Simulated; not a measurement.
A set of 12 reactions (redistribution), with CCSD(T)/CBS values in kJ/mol:

| reaction | ΔE |
| --- | --- |
| `[F][Ge]([F])([Cl])[Br]` + `B[SiH2]Cl` → `[F][Ge]([F])([Cl])[Cl]` + `B[SiH2]Br` | 7.3 |
| `[NH]=[Ta]([NH2])([NH2])[F]` + `B[SiH](O)F` → `[NH]=[Ta]([NH2])([OH])[F]` + `B[SiH](N)F` | -13.6 |
| `CCBNC` + `[CH3][Zn][NH2]` → `CNBN` + `C[CH2][Zn][CH3]` | -33.3 |
| `C=C=C[SiH2]C` + `C[SiH](F)C=N` → `C=C=C[SiH](C)F` + `C[SiH2]C=N` | -2.9 |
| `[SiH3]S[SiH2]S[SiH3]` + `NBO` → `N[SiH2]S[SiH3]` + `OBS[SiH3]` | 68.5 |
| `[MgH][SH]` + `C[N](C)[Zn][O][SiH3]` → `C[N](C)[Mg][SH]` + `[SiH3][O][ZnH]` | -55.7 |
| `OC([SiH3])([SiH3])S` + `[SH][InH2]` → `[SiH3][InH2]` + `OC([SiH3])(S)S` | 125.4 |
| `CBO[SiH](O)F` + `[SiH3][SiH2]CCl` → `O[SiH](F)CCl` + `CBO[SiH2][SiH3]` | 31.2 |
| `O[SiH2]CCl` + `O[SiH2]C#[C][GeH3]` → `O[SiH2][SiH2]CCl` + `OC#[C][GeH3]` | 246.0 |
| `C[N](C)[Ga]([NH2])[SH]` + `C[O][Mg][OH]` → `C[N](C)[Ga]([OH])[SH]` + `C[O][Mg][NH2]` | 42.1 |
| `C[SiH2]S[SiH2]Cl` + `O=[CH][GeH2][Cl]` → `C[SiH2]C=O` + `Cl[SiH2][S][GeH2][Cl]` | 2.7 |
| `BOCC` + `B[SiH]([SiH3])Cl` → `CCOBCl` + `B[SiH2][SiH3]` | -3.6 |

Program: an electronic-structure code. Geometries: PBE0-D4/def2-TZVP. ΔE: electronic, gas phase. CBS: MP2 limit from def2 TZ/QZ plus the TZ coupled-cluster correction, frozen cores. This one scheme is used for every species. DFT in def2-TZVPP. B3LYP here is the variant with VWN-RPA as its local correlation; programs differ in this. def2 core potentials past Kr. For Br, Ga, Ge, In, Mg, Ta outer-core shells are correlated without core-valence functions, which leaves a few kJ/mol of doubt a bond. Scalar relativity is left out up to krypton. One conformer a species, not always the lowest.

Task: Give the mean, mean absolute and largest difference (level minus CCSD(T)/CBS, kJ/mol) for: r2SCAN-D4, PBE0-D4, ωB97X-V, ωB97M-V, B2PLYP, r2SCAN, PBE0, B3LYP, HF/def2-TZVPP, SCS-MP2/def2-TZVPP, CCSD/def2-TZVPP, CCSD(T)/def2-TZVPP, MP2/def2-QZVPP, MP2/CBS(def2). (Estimate.)

Result: the program gave:
```
             level  mean  mean absolute  largest
         r2SCAN-D4  -3.3            4.3    -19.2
           PBE0-D4  -4.7            6.5    -37.0
           ωB97X-V  -2.9            4.1    -20.5
           ωB97M-V  -2.0            3.0     -9.2
            B2PLYP  -1.9            2.6     -6.1
            r2SCAN  -3.5            4.5    -18.8
              PBE0  -5.4            6.8    -35.6
             B3LYP  -4.1            4.9    -15.4
     HF/def2-TZVPP   0.4            4.6      9.8
SCS-MP2/def2-TZVPP   0.5            2.0      9.4
   CCSD/def2-TZVPP  -1.0            1.8     -4.7
CCSD(T)/def2-TZVPP  -1.4            2.2     -6.1
    MP2/def2-QZVPP   1.9            2.0     12.5
     MP2/CBS(def2)   2.3            2.6     13.6
```

The largest T1 diagnostic in the set is 0.018, for `[NH]=[Ta]([NH2])([OH])[F]` (customary mark 0.02).

CCSD(T)/CBS is a level of theory with its own doubt, and the functionals carry their triple-zeta basis error, so these figures describe this set and don't rank the functionals.

Wall times of runs on species here (4 to 15 atoms): PBE0-D4/def2-TZVPP single point (48 runs), 0.7 to 15 s each on 2 to 4 threads, plus one NVIDIA H100 GPU for 5 of the runs; CCSD(T)/def2-QZVPP single point (4 runs), 2.8 to 26 s each on 2 threads, plus one NVIDIA H100 GPU for 3 of the runs; B97M-V/def2-TZVPP single point (35 runs), 2 to 24 s each on 2 to 4 threads, plus one NVIDIA H100 GPU for one of the runs; wB97M-V/def2-TZVPP single point (48 runs), 2.6 to 28 s each on 2 to 4 threads, plus one NVIDIA H100 GPU for 5 of the runs; PBE0-D4/def2-TZVP relaxation (48 runs), 3.2 s to 3.9 min each on 2 to 4 threads, plus one NVIDIA H100 GPU for 6 of the runs; PBE0-D4/def2-TZVP vibrational analysis (35 runs), 12 s to 4.1 min each on 2 to 4 threads, plus one NVIDIA H100 GPU for 2 of the runs. They ran on various AMD EPYC, Arm Neoverse and Intel Xeon processors (where recorded). Some hosts and some GPUs were shared, so the times are rough. The program was a development build.
